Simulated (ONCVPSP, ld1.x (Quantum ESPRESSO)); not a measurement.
# Hardness and transferability of assorted potentials

Generated with ld1.x 7.5 (TM, RRKJ, ultrasoft, PAW), atompaw 4.2 or ONCVPSP 4.0.1. The cutoff is in Ry: for ld1.x and atompaw files where the sum of valence levels is converged to 10 mRy in a Bessel basis, for ONCV files where the hardest occupied wave has 1 mHa per electron of residual kinetic energy. The error is the largest all-electron minus pseudo excitation energy over each file’s own test configurations (ionisations up to +4, promotions, holes and added fractions of an electron), all of which were solved. The labels leave out finer settings (local radius, basis sizes, second energies), which also bear on the numbers. Spin-polarised tests are not counted. The rows are a selection from randomly drawn settings: files with unsolved tests, undetermined cutoffs or missed reference levels are left out.

```csv
element,potential,cutoff (Ry),largest error (meV),bound ghosts
Ne,"ONCV, PBE, scalar-relativistic, rc 0.65/1.15/1.15 (spd), local smoothed, core correction yes, reference 2s2 2p6, qcut 8.4/14.9/7.8, projectors 2/2/2",567,+351,none
Ne,"ONCV, LDA (Perdew-Zunger), scalar-relativistic, rc 0.75/1.55/1.60 (spd), local smoothed, core correction yes, reference 2s2 2p5.5, qcut 6.9/9.3/5.3, projectors 3/2/2",548,+5333,none
Nd,"RRKJ, BLYP, scalar-relativistic, rc 1.80/2.65/2.30/1.20 (spdf), local s, core correction yes, reference 4f4 5s2 5p6 5d0 6s0 6p0",160,+572,none
Dy,"ONCV, PBE, scalar-relativistic, rc 2.00/1.90/1.90 (spd), local d, core correction yes, reference 5s2 5p6 5d1 6s1, qcut 7.2/7.4/5.4, projectors 2/2/0",41,-112,none
Ho,"PAW, BP86, scalar-relativistic, rc 2.30/2.10/2.15 (spd), local smoothed, core correction yes, reference 5s2 5p6 5d2 6s1 6p0",18,-47,none
Am,"ONCV, PBEsol, scalar-relativistic, rc 2.25/2.00/3.25 (spd), local smoothed, core correction yes, reference 6s2 6p6 6d1 7s1, qcut 4.2/4.4/5.2, projectors 3/3/2",32,-294,none
```

(1) Fill in the row for Ni: ONCV, PBEsol, scalar-relativistic, rc 1.45/1.40/1.05 (spd), local d, core correction no, reference 3s2 3p6 3d8 4s1 4p1, qcut 10.7/12.3/14.1, projectors 3/2/0.

(2) Fill in the row for Ar: ONCV, PBE, scalar-relativistic, rc 0.65/0.60/0.65 (spd), local smoothed, core correction yes, reference 2s2 2p6 3s2 3p6, qcut 20.7/24.4/17.6, projectors 2/2/2.

Results:

(1) cutoff 163 Ry, largest error -1.7 meV, bound ghosts: none.

(2) cutoff 509 Ry, largest error +10 meV, bound ghosts: none.

Time and hardware: 8 timed runs behind this took 3.3 to 28 s of wall time each (median 5.3 s), on one thread (processor not recorded).
